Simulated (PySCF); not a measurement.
C$_{3}$H$_{4}$N$_{2}$, triplet, at a GFN2-xTB geometry (a higher spin typed on purpose: for a closed-shell molecule this is an excited state) (in this run its highest filled SCF level lies above zero, so its values depend strongly on the basis, on diffuse functions most of all). Base run: PySCF with PBE/STO-3G.

PySCF was given this input:
```python
from pyscf import gto, scf, dft

mol = gto.M(
    atom='''
C    -0.826036   -0.825580   -0.061835
C    -0.911921    0.547286   -0.412688
N     0.257584    1.152670    0.039121
C     1.138789    0.011095    0.258581
N     0.354781   -1.129169    0.397140
H    -1.622847   -1.544928   -0.113094
H    -1.725997    1.108485   -0.825513
H     0.625005    1.950911   -0.464463
H     2.032294   -0.075780   -0.355108
''',
    basis='sto-3g',
    charge=0,
    spin=2,
    verbose=4,
)

mf = dft.UKS(mol)
mf.xc = 'pbe'
mf.kernel()
mo_i, mo_e, stable_i, stable_e = mf.stability(internal=True, external=False, return_status=True, nroots=6, tol=1e-6)
print('internally stable:', stable_i, ' externally stable:', stable_e)
if not stable_i:
    umf = mf.copy()
    umf.scf_summary = {}
    umf.kernel(umf.make_rdm1(mo_i, mf.mo_occ))
```

The bond that is stretched is that between atoms 9 and 4. A test that says stable can miss a lower solution.

The base run was repeated with changes; each row names its change, and settings that it needs were set with it.

| change | ΔE vs base (mEh) | <S^2> | stability test says |
|---|---|---|---|
| base | 0.000 | 2.006 | internally stable (external not tested) |
| bond × 1.25 | 22.802 | 2.005 | internally stable (external not tested) |
| bond × 1.5 | 65.530 | 2.009 | internally stable (external not tested) |
| bond × 1.8 | 94.336 | 2.021 | internally stable (external not tested) |
| bond × 2.2 | 99.296 | 2.004 | internally stable (external not tested) |
| bond × 3.0 | 98.912 | 2.004 | internally stable (external not tested) |

On stretching, the SCF can end on different states; <S^2> shows the spin contamination of each.
